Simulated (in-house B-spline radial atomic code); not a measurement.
# Binding energies in Md⁵⁹⁺

NIST's tabulated ground configuration is [Kr] 4d6; each binding energy is the energy of the ion with one electron taken from that subshell, relaxed, less that of the parent. Level of theory: Dirac-Hartree-Fock, average of configuration, Fermi nucleus of rms radius 5.89206 fm; calculated with an all-electron radial atomic-structure program (B-spline basis). Energies include first-order Breit, QED and recoil terms.

```
subshell  X-ray name  binding energy (eV)   -ε (eV)  relaxation (eV)
      1s           K               148891  149998.5             76.4
      2s          L1              31756.2   31940.9             31.6
   2p1/2          L2              30800.7   30993.9             37.9
   2p3/2          L3              24713.3   24825.4             30.1
      3s          M1              10704.8   10748.8              8.8
   3p1/2          M2              10278.4   10323.3             10.1
   3p3/2          M3               8792.2    8818.2              7.7
      4s          N1               4914.3    4927.1              1.5
   4p1/2          N2               4713.6    4726.2              1.7
   4p3/2          N3               4225.8    4232.8              1.2
      4d        N4,5               3882.4    3887.0              1.4
```

Relaxation = -ε minus the binding energy without Breit, QED and recoil terms.

Emission lines follow as differences of binding energies, with λ = 12398.42 eV·Å / E:

| line | holes | energy (eV) | wavelength (Å) |
| --- | --- | --- | --- |
| K-L3 | 1s → 2p3/2 | 124178.1 | 0.099844 |
| K-L2 | 1s → 2p1/2 | 118090.7 | 0.10499 |
| K-M3 | 1s → 3p3/2 | 140099.2 | 0.088497 |
| L1-M3 | 2s → 3p3/2 | 22964.0 | 0.53991 |
| L3-M1 | 2p3/2 → 3s | 14008.5 | 0.88506 |

Problem. What screening constant σ does Moseley's law, E = (3/4)·13.6057 eV·(Z - σ)², need for K-L3?

Solution. σ = -9.31.

Moseley's non-relativistic formula needs a falling, then negative, screening constant for heavy elements, because relativity binds the 1s electron more strongly than the formula allows.

Problem. What does it cost to remove both a 2p3/2 and a 4d electron?

Solution. 28714 eV, which is 118 eV more than the two single binding energies together.

Problem. What does it cost to remove both a 2p3/2 and a 4p1/2 electron?

Solution. 29554 eV, which is 127.3 eV more than the two single binding energies together.

Problem. What does it cost to remove two 2s electrons?

Solution. 63970 eV, which is 457.8 eV more than the two single binding energies together.

Cost: 18 timed runs behind this took 0.37 to 0.55 s of wall time each (median 0.39 s), on one thread (processor not recorded).
